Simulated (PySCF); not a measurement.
Isomers of C7H4N2, mass 116.037 u with the commonest isotopes. The calculation used CAM-B3LYP/def2-SVPD in PySCF (dipole) on a GFN2-xTB geometry, gas phase. One conformer each, none proved a minimum here; rigid rotors.

Question: Order these by rotational constant A, largest first.
A. `[N:1]#[C:2][CH2:3]/[CH:4]=[C:5]1[CH:6]=[C:7]\1[C:8]#[N:9]` with C2–C3–C4–C5 106°
B. `N#CC1CC(=CC=1)C#N`
C. `CC#C/C(C#N)=C\C#N`
D. `[N:1]#[C:2][CH2:3]/[CH:4]=[C:5]1[CH:6]=[C:7]/1[C:8]#[N:9]` with C2–C3–C4–C5 111°
E. `N#CC#Cc1cc[nH]c1`
F. `[CH:1]#[C:2][C:3]#[C:4][C@@H:5]([C:6]#[N:7])[N:8]=[CH2:9]` with C4–C5–N8–C9 -107°
G. `CC#C/C(C#N)=C/C#N`

Answer: E (9189 MHz), B (5791 MHz), A (5190 MHz), G (3458 MHz), F (3245 MHz), D (2914 MHz), C (1546 MHz).

Question: Order these by rotational constant B, largest first.
A. `C(#C/C(=C\C#N)C#N)C`
B. `[CH:1]#[C:2][C:3]#[C:4][C@@H:5]([C:6]#[N:7])[N:8]=[CH2:9]` with C4–C5–N8–C9 -107°
C. `N#CC1=CC=C(C#N)C1`
D. `[N:1]#[C:2][CH2:3]/[CH:4]=[C:5]1[CH:6]=[C:7]\1[C:8]#[N:9]` with C2–C3–C4–C5 106°

Answer: A (1440 MHz), C (904.3 MHz), B (835.9 MHz), D (662.5 MHz).

Question: Order these by radius of gyration √(Σ m r²/M), smallest first.
A. `[N:1]#[C:2][CH2:3]/[CH:4]=[C:5]1[CH:6]=[C:7]/1[C:8]#[N:9]` with C2–C3–C4–C5 111°
B. `N#CC1=CC=C(C#N)C1`
C. `N#CC#Cc1cc[nH]c1`
D. `CC#C/C(C#N)=C\C#N`
E. `[N:1]#[C:2][CH2:3]/[CH:4]=[C:5]1[CH:6]=[C:7]\1[C:8]#[N:9]` with C2–C3–C4–C5 106°
F. `[CH:1]#[C:2][C:3]#[C:4][C@@H:5]([C:6]#[N:7])[N:8]=[CH2:9]` with C4–C5–N8–C9 -107°

Answer: B (2.357 Å), D (2.414 Å), A (2.471 Å), F (2.513 Å), C (2.633 Å), E (2.666 Å).

```json
{"SMILES": "N#CC/C=C1C=C\\1C#N", "point group": "C1", "Ia (u·Å²)": "97.37", "Ib (u·Å²)": "762.85", "Ic (u·Å²)": "789.41", "κ": "-0.99", "μa (D)": "0.62", "μb (D)": "4.59", "μc (D)": "1.00"}
{"SMILES": "N#CC#Cc1cc[nH]c1", "point group": "Cs", "Ia (u·Å²)": "55.00", "Ib (u·Å²)": "749.56", "Ic (u·Å²)": "804.56", "κ": "-0.99", "μa (D)": "8.06", "μb (D)": "1.16", "μc (D)": "0.00"}
{"SMILES": "N#CC1=CC=C(C#N)C1", "point group": "C2v", "Ia (u·Å²)": "87.27", "Ib (u·Å²)": "558.87", "Ic (u·Å²)": "643.03", "κ": "-0.95", "μa (D)": "0.00", "μb (D)": "2.42", "μc (D)": "0.01"}
{"SMILES": "CC#C/C(C#N)=C\\C#N", "point group": "Cs", "Ia (u·Å²)": "326.99", "Ib (u·Å²)": "350.90", "Ic (u·Å²)": "674.72", "κ": "0.74", "μa (D)": "1.79", "μb (D)": "1.44", "μc (D)": "0.00"}
{"SMILES": "C#CC#C[C@@H](C#N)N=C", "point group": "C1", "Ia (u·Å²)": "155.73", "Ib (u·Å²)": "604.62", "Ic (u·Å²)": "705.51", "κ": "-0.91", "μa (D)": "0.84", "μb (D)": "1.96", "μc (D)": "0.10"}
{"SMILES": "CC#C/C(C#N)=C/C#N", "point group": "–", "Ia (u·Å²)": "146.14", "Ib (u·Å²)": "602.98", "Ic (u·Å²)": "745.95", "κ": "-0.88", "μa (D)": "6.43", "μb (D)": "3.52", "μc (D)": "0.04"}
{"SMILES": "N#CC/C=C1C=C/1C#N", "point group": "C1", "Ia (u·Å²)": "173.44", "Ib (u·Å²)": "565.05", "Ic (u·Å²)": "678.25", "κ": "-0.86", "μa (D)": "2.58", "μb (D)": "4.59", "μc (D)": "1.70"}
```

Run times: 7 timed runs behind this (TDDFT CAM-B3LYP/def2-SVPD; inputs of 13 atoms) needed 36 to 83 s of wall time each (median 42 s), on one thread of Arm Neoverse N1 or Arm Neoverse V2. The hosts were shared with other jobs.
